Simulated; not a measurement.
Bk7+, 90 electrons, occupied as [Rn] 5f4. Method: scalar-relativistic Kohn-Sham, PBEsol, spin-polarised, spherical densities, finite nucleus; open shells are filled with parallel spins first (spin-orbit coupling, left out, can overturn this in heavy ions); Fermi nuclear charge, rms radius 5.82 fm (estimated from 0.836 A^(1/3) + 0.57 fm); computed with a radial shooting solver on a logarithmic mesh with Libxc functionals. Some entries of the table are withheld. Estimate them.

orbital,occ.,eigenvalue (hartree),<r^2> (bohr^2),r(max) (bohr)
1s down,1,-4855.458,0.0002248,0.007363
1s up,1,-4855.458,0.0002248,0.007363
2s up,1,-930.0559,0.003334,0.04445
2s down,1,-930.0549,0.003334,0.04445
2p up,3,-758.7370,0.003070,0.03858
2p down,3,-758.7360,0.003070,0.03858
3s up,1,-241.8083,0.02137,0.1263
3s down,1,-241.7847,0.02137,0.1263
3p up,3,-194.8277,0.02341,0.1304
3p down,3,-194.8029,0.02341,0.1303
3d up,5,-157.2240,0.01959,0.1068
3d down,5,-157.2043,0.01958,0.1068
4s up,1,-66.41081,0.09744,0.2803
4s down,1,-66.39508,0.09745,0.2803
4p up,3,-51.08465,0.1154,0.3021
4p down,3,-51.07093,0.1153,0.3021
4d up,5,-36.78032,0.1250,0.3047
4d down,5,-36.76498,0.1249,0.3047
4f up,7,-22.04965,0.1201,0.2616
4f down,7,-22.02628,0.1200,0.2617
5s up,1,-18.13613,0.4017,0.5738
5s down,1,-18.06126,0.4004,0.5732
5p up,3,-13.24251,0.5114,0.6396
5p down,3,-13.14833,0.5096,0.6386
5d up,5,-8.37016,(1),0.7132
5d down,5,-8.26169,(2),0.7116
6s up,1,-5.48208,1.694,1.168
6s down,1,-5.39247,1.714,1.172
6p up,3,-4.10279,2.334,1.360
6p down,3,-4.03791,2.371,1.368
5f up,4,-3.79596,1.177,0.8529
5f down,0,-3.68806,1.196,0.8517

Answer. 
(1) 5d up <r^2> (bohr^2): 0.6794
(2) 5d down <r^2> (bohr^2): 0.6780

Cost: the calculation behind this took 0.34 s of wall time on one thread (processor not recorded).
